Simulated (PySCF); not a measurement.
**Electron correlation in Po⁶⁷⁺ (polonium, charge +67)**

[Ne] 3s2 3p5, 2P determinant. Calculation: PySCF 2.14, in an even-tempered Gaussian basis (17 s from 20 bohr⁻², ratio 2.5; 13 p from 26 bohr⁻², ratio 2.5; 4 d from 110 bohr⁻², ratio 2.7; 4 f from 160 bohr⁻², ratio 2.7); the spin-free X2C one-electron Hamiltonian (Gaussian nucleus). Frozen: 1s2; 15 electrons correlated; the 20 highest virtual orbitals of each spin left out.

```
  level  correlation energy (mhartree)
   CCSD                        -668.85
    (T)                          -0.44
CCSD(T)                        -669.29
```

Diagnostics: T1 = 0.00018, D1 = 0.0008, largest double amplitude 0.012.

Task: Is a single reference adequate?

Result: Yes, within this model without spin-orbit coupling: T1 lies below 0.03 and no double amplitude reaches 0.07.

At this charge the one-electron X2C treatment keeps the bare 1/r₁₂, with no two-electron picture change or Breit term. The effect here is smaller than on the frozen 1s shell; and a scalar Hamiltonian misses the large spin-orbit splitting of the p shells.
